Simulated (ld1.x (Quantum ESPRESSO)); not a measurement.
Plane-wave convergence, TM semilocal potential for Np

- Element: neptunium (Np)
- Generator: ld1.x (Quantum ESPRESSO) 7.5
- Type: norm-conserving Troullier–Martins (semilocal form)
- Functional: PBE
- Relativity: scalar-relativistic
- Frozen core: [Rn]
- Valence charge: 7
- Reference configuration: 5f4 6d1 7s1 7p0 (charge +1)
- Partial waves: 7s (bound): rc 2.70 bohr; 7p (bound, empty): rc 4.00 bohr; 6d (bound): rc 4.05 bohr; 5f (bound): rc 1.85 bohr
- Local potential: the f channel
- Core correction: none

The pseudo-atom Hamiltonian at the reference potential is diagonalised in spherical Bessel functions j_l(qr) that vanish at 20 bohr, with q² up to the cutoff. All-electron valence levels (Ry): 7s -0.6942, 7p -0.3952, 6d -0.5803, 5f -0.7656.

Question: How do the lowest levels (Ry) of each channel move with the cutoff, and are there ghosts?

Answer:

| cutoff (Ry) | s #1 | p #1 | d #1 | d #2 | f #1 | f #2 | Σ f·Δε (mRy) |
| --- | --- | --- | --- | --- | --- | --- | --- |
| 8 | -0.6877 | -0.3952 | -0.5757 | -0.1492 | -0.0878 | 0.0026 | 2722.4 |
| 15 | -0.6921 | -0.3952 | -0.5803 | -0.1501 | -0.0914 | -0.0041 | 2699.0 |
| 21 | -0.6937 | -0.3952 | -0.5803 | -0.1501 | -0.0959 | -0.0121 | 2679.2 |
| 35 | -0.6941 | -0.3952 | -0.5803 | -0.1501 | -0.2780 | -0.0714 | 1950.8 |
| 50 | -0.6942 | -0.3952 | -0.5803 | -0.1501 | -0.6123 | -0.0790 | 613.4 |
| 70 | -0.6942 | -0.3952 | -0.5803 | -0.1501 | -0.7508 | -0.0802 | 59.3 |
| 90 | -0.6942 | -0.3952 | -0.5803 | -0.1501 | -0.7650 | -0.0803 | 2.6 |
| 120 | -0.6942 | -0.3952 | -0.5803 | -0.1501 | -0.7655 | -0.0803 | 0.4 |
| 400 | -0.6942 | -0.3952 | -0.5803 | -0.1501 | -0.7656 | -0.0803 | 0.0 |

Result: no extra level below or beside the all-electron valence levels (s, p, d, f tested); the semilocal form is local in each channel, so this says nothing of the separable form that plane-wave codes build from it; 10 mRy is reached at 90 Ry and 1 mRy at 100 Ry.

Its largest configuration-test error is +468 meV.

Time and hardware: the calculation behind this took 5.3 s of wall time on one thread (processor not recorded).
